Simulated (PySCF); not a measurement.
C$_{2}$H$_{7}$OSi, charge +1, singlet, at a GFN2-xTB geometry (a state made from the parent by changing its charge); CCSD/STO-3G in PySCF.

Here is a job for PySCF.
```python
from pyscf import gto, scf, cc

mol = gto.Mole()
mol.atom = '''
    C     1.679491   -0.766761    0.183277
    Si   -0.013842    0.003422   -0.000573
    C    -1.718840   -0.713433    0.297205
    O     0.129601    1.497829   -0.489672
    H     1.861910   -1.101416    1.204342
    H     1.797713   -1.639542   -0.458690
    H     2.456393   -0.045361   -0.080145
    H    -2.325441   -0.689471   -0.610554
    H    -2.260992   -0.149238    1.058992
    H    -1.679054   -1.749449    0.630904
    H    -0.457451    2.225101   -0.702342
'''
mol.basis = 'sto-3g'
mol.charge = 1
mol.spin = 0
mol.verbose = 4
mol.build()

mf = scf.RHF(mol)
mf.kernel()

mycc = cc.CCSD(mf)
mycc.kernel()
print('E(CCSD) = %.10f' % mycc.e_tot)
mf.analyze()
```

The log (banner, timings and long lists left out):

```
PySCF version 2.14.0

[INPUT] verbose = 4
[INPUT] num. atoms = 11
[INPUT] num. electrons = 40
[INPUT] charge = 1
[INPUT] spin (= nelec alpha-beta = 2S) = 0
[INPUT] symmetry False subgroup None
[INPUT] Mole.unit = angstrom
[INPUT] Symbol           X                Y                Z      unit          X                Y                Z       unit  Magmom
[INPUT]  1 C      1.679491000000  -0.766761000000   0.183277000000 AA    3.173778018672  -1.448968292998   0.346343334932 Bohr   0.0
[INPUT]  2 Si    -0.013842000000   0.003422000000  -0.000573000000 AA   -0.026157589016   0.006466642798  -0.001082813069 Bohr   0.0
[INPUT]  3 C     -1.718840000000  -0.713433000000   0.297205000000 AA   -3.248136851947  -1.348192978227   0.561636052851 Bohr   0.0
[INPUT]  4 O      0.129601000000   1.497829000000  -0.489672000000 AA    0.244910395470   2.830486591431  -0.925345970868 Bohr   0.0
[INPUT]  5 H      1.861910000000  -1.101416000000   1.204342000000 AA    3.518499968589  -2.081374589214   2.275876540311 Bohr   0.0
[INPUT]  6 H      1.797713000000  -1.639542000000  -0.458690000000 AA    3.397185220570  -3.098285349722  -0.866798476077 Bohr   0.0
[INPUT]  7 H      2.456393000000  -0.045361000000  -0.080145000000 AA    4.641910024299  -0.085719866736  -0.151452100253 Bohr   0.0
[INPUT]  8 H     -2.325441000000  -0.689471000000  -0.610554000000 AA   -4.394446608835  -1.302911360830  -1.153779844258 Bohr   0.0
[INPUT]  9 H     -2.260992000000  -0.149238000000   1.058992000000 AA   -4.272655649833  -0.282018947378   2.001204848105 Bohr   0.0
[INPUT] 10 H     -1.679054000000  -1.749449000000   0.630904000000 AA   -3.172952208355  -3.305979478894   1.192235770893 Bohr   0.0
[INPUT] 11 H     -0.457451000000   2.225101000000  -0.702342000000 AA   -0.864457105408   4.204831489496  -1.327234025779 Bohr   0.0

nuclear repulsion = 168.972594440851
number of shells = 21
number of NR pGTOs = 93
number of NR cGTOs = 31
basis = sto-3g
ecp = {}

******** <class 'pyscf.scf.hf.RHF'> ********
method = RHF
initial guess = minao
damping factor = 0
level_shift factor = 0
DIIS = <class 'pyscf.scf.diis.CDIIS'>
diis_start_cycle = 1
diis_space = 8
diis_damp = 0
SCF conv_tol = 1e-09
SCF conv_tol_grad = None
SCF max_cycles = 50
direct_scf = True
direct_scf_tol = 1e-13
Set gradient conv threshold to 3.16228e-05
Initial guess from minao.
init E= -438.547804504503
  HOMO = -0.32066939337214  LUMO = 0.0881264848775563  gap/eV = 11.12390
cycle= 1 E= -438.119740624153  delta_E= 0.428  |g|= 0.423  |ddm|= 3.71
  HOMO = -0.516902092920752  LUMO = -0.0503432265808637  gap/eV = 12.69571
cycle= 2 E= -438.179687302235  delta_E= -0.0599  |g|= 0.189  |ddm|= 0.856
  HOMO = -0.603919807301885  LUMO = -0.0395353603743404  gap/eV = 15.35768
cycle= 3 E= -438.191144896494  delta_E= -0.0115  |g|= 0.0281  |ddm|= 0.272
  HOMO = -0.603228399628842  LUMO = -0.032236090061432  gap/eV = 15.53749
cycle= 4 E= -438.191573314498  delta_E= -0.000428  |g|= 0.00275  |ddm|= 0.0647
  HOMO = -0.602743965514137  LUMO = -0.032758478368325  gap/eV = 15.51010
cycle= 5 E= -438.19157740101  delta_E= -4.09e-06  |g|= 0.000696  |ddm|= 0.00578
  HOMO = -0.602825620083173  LUMO = -0.0328208019474039  gap/eV = 15.51062
cycle= 6 E= -438.191577699318  delta_E= -2.98e-07  |g|= 0.000179  |ddm|= 0.00142
  HOMO = -0.602789967673544  LUMO = -0.0327716833590017  gap/eV = 15.51099
cycle= 7 E= -438.191577717741  delta_E= -1.84e-08  |g|= 3.24e-05  |ddm|= 0.000397
  HOMO = -0.602781879818896  LUMO = -0.0327684368580278  gap/eV = 15.51086
cycle= 8 E= -438.191577718477  delta_E= -7.37e-10  |g|= 9.81e-06  |ddm|= 7.75e-05
  HOMO = -0.602781562012765  LUMO = -0.0327703423063913  gap/eV = 15.51080
Extra cycle  E= -438.19157771855  delta_E= -7.23e-11  |g|= 4.54e-06  |ddm|= 2.09e-05
converged SCF energy = -438.19157771855

******** <class 'pyscf.cc.ccsd.CCSD'> ********
CC2 = 0
CCSD nocc = 20, nmo = 31
max_cycle = 50
direct = 0
conv_tol = 1e-07
conv_tol_normt = 1e-05
diis_space = 6
diis_start_cycle = 0
diis_start_energy_diff = 1e+09
Init t2, MP2 energy = -438.382873400193  E_corr(MP2) -0.191295681643023
Init E_corr(CCSD) = -0.191295681655169
cycle = 1  E_corr(CCSD) = -0.220192840059173  dE = -0.0288971584  norm(t1,t2) = 0.0802656
cycle = 2  E_corr(CCSD) = -0.234976765297546  dE = -0.0147839252  norm(t1,t2) = 0.0292768
cycle = 3  E_corr(CCSD) = -0.23819155269255  dE = -0.0032147874  norm(t1,t2) = 0.0167262
cycle = 4  E_corr(CCSD) = -0.242602001948161  dE = -0.00441044926  norm(t1,t2) = 0.00819448
cycle = 5  E_corr(CCSD) = -0.242188081925354  dE = 0.000413920023  norm(t1,t2) = 0.00213348
cycle = 6  E_corr(CCSD) = -0.242132990777901  dE = 5.50911475e-05  norm(t1,t2) = 0.000573266
cycle = 7  E_corr(CCSD) = -0.242118967944474  dE = 1.40228334e-05  norm(t1,t2) = 0.000217209
cycle = 8  E_corr(CCSD) = -0.242119456514881  dE = -4.88570406e-07  norm(t1,t2) = 5.56323e-05
cycle = 9  E_corr(CCSD) = -0.242121260747088  dE = -1.80423221e-06  norm(t1,t2) = 1.93433e-05
cycle = 10  E_corr(CCSD) = -0.242120733784645  dE = 5.26962443e-07  norm(t1,t2) = 8.07501e-06
cycle = 11  E_corr(CCSD) = -0.242120973898967  dE = -2.40114322e-07  norm(t1,t2) = 3.01249e-06
cycle = 12  E_corr(CCSD) = -0.242120808634671  dE = 1.65264297e-07  norm(t1,t2) = 7.99993e-07
cycle = 13  E_corr(CCSD) = -0.242120781156359  dE = 2.74783123e-08  norm(t1,t2) = 2.53232e-07
CCSD converged
E(CCSD) = -438.4336984997059  E_corr = -0.2421207811563585
E(CCSD) = -438.4336984997
**** SCF Summaries ****
Total Energy =                        -438.191577718549524
Nuclear Repulsion Energy =             168.972594440851054
One-electron Energy =                 -932.471027688112599
Two-electron Energy =                  325.306855528712106
Two-electron Coulomb Energy =          366.720001754869600
DFT Exchange-Correlation Energy =      -41.413146226157494
HOMO-LUMO gap [eV] =                    15.510795335161163
**** MO energy ****
MO #1   energy= -68.3396663235958  occ= 2
MO #2   energy= -20.4815575739717  occ= 2
MO #3   energy= -11.2392104066261  occ= 2
MO #4   energy= -11.233657655092   occ= 2
MO #5   energy= -6.31208622295791  occ= 2
MO #6   energy= -4.33642502833548  occ= 2
MO #7   energy= -4.33631684355437  occ= 2
MO #8   energy= -4.33510022474965  occ= 2
MO #9   energy= -1.5132542817557   occ= 2
MO #10  energy= -1.13923142130618  occ= 2
MO #11  energy= -1.1124535547319   occ= 2
MO #12  energy= -0.91799796052231  occ= 2
MO #13  energy= -0.769922274000085 occ= 2
MO #14  energy= -0.745891435056181 occ= 2
MO #15  energy= -0.744376567156837 occ= 2
MO #16  energy= -0.727551600634018 occ= 2
MO #17  energy= -0.717729287065017 occ= 2
MO #18  energy= -0.67975227297208  occ= 2
MO #19  energy= -0.643697228668305 occ= 2
MO #20  energy= -0.602781562012765 occ= 2
MO #21  energy= -0.0327703423063913 occ= 0
MO #22  energy= 0.116135828814503  occ= 0
MO #23  energy= 0.248691437708726  occ= 0
MO #24  energy= 0.364569441011047  occ= 0
MO #25  energy= 0.484791883485711  occ= 0
MO #26  energy= 0.487122280769156  occ= 0
MO #27  energy= 0.509159518458494  occ= 0
MO #28  energy= 0.516291581798353  occ= 0
 ** Mulliken pop on meta-lowdin orthogonal AOs  **
 ** Mulliken pop  **
pop of  0 C 1s            1.99977
pop of  0 C 2s            1.05637
pop of  0 C 2px           1.01861
pop of  0 C 2py           1.07983
pop of  0 C 2pz           1.08502
pop of  1 Si 1s           2.00000
pop of  1 Si 2s           1.99997
pop of  1 Si 3s           1.14879
pop of  1 Si 2px          1.99891
pop of  1 Si 2py          1.99931
pop of  1 Si 2pz          1.99951
pop of  1 Si 3px          0.84247
pop of  1 Si 3py          0.59704
pop of  1 Si 3pz          0.35590
pop of  2 C 1s            1.99977
pop of  2 C 2s            1.05811
pop of  2 C 2px           1.02376
pop of  2 C 2py           1.08233
pop of  2 C 2pz           1.08235
pop of  3 O 1s            1.99989
pop of  3 O 2s            1.60377
pop of  3 O 2px           1.70668
pop of  3 O 2py           1.29739
pop of  3 O 2pz           1.69202
pop of  4 H 1s            0.91657
pop of  5 H 1s            0.91657
pop of  6 H 1s            0.91336
pop of  7 H 1s            0.91699
pop of  8 H 1s            0.91699
pop of  9 H 1s            0.91692
pop of  10 H 1s           0.77504
 ** Mulliken atomic charges  **
charge of    0C =     -0.23960
charge of    1Si =      1.05811
charge of    2C =     -0.24632
charge of    3O =     -0.29974
charge of    4H =      0.08343
charge of    5H =      0.08343
charge of    6H =      0.08664
charge of    7H =      0.08301
charge of    8H =      0.08301
charge of    9H =      0.08308
charge of   10H =      0.22496

WARN: System has nonzero charge 1; the dipole moment is origin-dependent.
Location of origin: [0. 0. 0.]

Dipole moment(X, Y, Z, Debye): -1.37208,  0.12512,  0.01248
```
